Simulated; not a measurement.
Values are calculated unless marked as measured or tabulated.
Q: The table gives one normalised radial function P(r) = r R(r) (large component) of Md99+ in [He] (r in bohr). Code: a radial shooting solver on a logarithmic mesh with Libxc functionals. Model: Dirac Kohn-Sham, PBE, spin-unpolarised, spherical densities, point nucleus.

| r | P |
|---|---|
| 0.0007122 | 2.9642 |
| 0.0008291 | 3.2461 |
| 0.0009576 | 3.5316 |
| 0.001106 | 3.8346 |
| 0.001277 | 4.1539 |
| 0.001475 | 4.4879 |
| 0.001703 | 4.8338 |
| 0.001983 | 5.2077 |
| 0.00229 | 5.5649 |
| 0.002645 | 5.9182 |
| 0.003055 | 6.2594 |
| 0.003528 | 6.5781 |
| 0.004074 | 6.8625 |
| 0.004705 | 7.0986 |
| 0.005477 | 7.2786 |
| 0.006326 | 7.3665 |
| 0.007306 | 7.3580 |
| 0.008437 | 7.2384 |
| 0.009744 | 6.9967 |
| 0.01125 | 6.6272 |
| 0.0131 | 6.1008 |
| 0.01513 | 5.4852 |
| 0.01747 | 4.7788 |
| 0.02018 | 4.0146 |
| 0.0233 | 3.2339 |
| 0.02691 | 2.4817 |
| 0.03133 | 1.7656 |
| 0.03618 | 1.1961 |
| 0.04179 | 0.7515 |
| 0.04826 | 0.4328 |

Which n and l does it have? It may be an empty orbital.

A: n = 1, l = 0: the number of nodes gives n - l - 1 = 0, the rise at small r points to l (this Dirac orbital starts as r^gamma with gamma = sqrt((l + 1)^2 - (Z/c)^2) = 0.68; the j = 1/2 orbital of l + 1 starts with the same power, but with a smaller coefficient, and then steepens), and the extent must fit the shell. The curve is that of 1s1/2. 1s1/2: eigenvalue -162578 eV, 0 radial nodes, <r> = 0.0117 bohr, 90 % of the charge inside 0.0219 bohr.

Run time: the calculation behind this took 0.01 s (wall time) on one thread (processor not recorded).
